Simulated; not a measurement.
Values are calculated unless marked as measured or tabulated.
Q: Species: Po I. Configuration: [Hg] 6p4. Code: a radial shooting solver on a logarithmic mesh with Libxc functionals. Model: Dirac Kohn-Sham, SOGGA, spin-unpolarised, spherical densities, point nucleus; open shells are shared between the two j in proportion to 2j + 1. Some entries of the table are withheld. Estimate them.

| orbital | occ. | eigenvalue (eV) | <1/r> (bohr^-1) |
|---|---|---|---|
| 1s1/2 | 2 | -93082.55 | 105.4 |
| 2s1/2 | 2 | -16783.81 | 26.15 |
| 2p1/2 | 2 | -16131.73 | 26.08 |
| 2p3/2 | 4 | -13675.99 | 20.52 |
| 3s1/2 | 2 | -4072.335 | 9.577 |
| 3p1/2 | 2 | -3777.761 | 9.482 |
| 3p3/2 | 4 | -3226.046 | 8.024 |
| 3d3/2 | 4 | -2745.643 | 7.926 |
| 3d5/2 | 6 | -2629.146 | 7.607 |
| 4s1/2 | 2 | -946.4815 | 4.077 |
| 4p1/2 | 2 | (1) | 3.966 |
| 4p3/2 | 4 | (2) | 3.461 |
| 4d3/2 | 4 | -472.4467 | 3.269 |
| 4d5/2 | 6 | -446.8979 | 3.157 |
| 4f5/2 | 6 | -175.6161 | 2.836 |
| 5s1/2 | 2 | -171.1047 | 1.721 |
| 4f7/2 | 8 | -169.6388 | 2.793 |
| 5p1/2 | 2 | -125.8392 | 1.600 |
| 5p3/2 | 4 | -98.6328 | 1.415 |
| 5d3/2 | 4 | -34.9820 | 1.143 |
| 5d5/2 | 6 | -31.5369 | 1.101 |
| 6s1/2 | 2 | -16.7617 | (3) |
| 6p1/2 | 1.33333 | -7.3580 | 0.5065 |
| 6p3/2 | 2.66667 | -4.9194 | 0.4322 |

A: 
(1) 4p1/2 eigenvalue (eV): -817.9215
(2) 4p3/2 eigenvalue (eV): -680.9605
(3) 6s1/2 <1/r> (bohr^-1): 0.6296

The run behind this took 0.23 s on one thread of Intel Xeon Platinum 8488C. The host was shared with other jobs, which can slow a run.
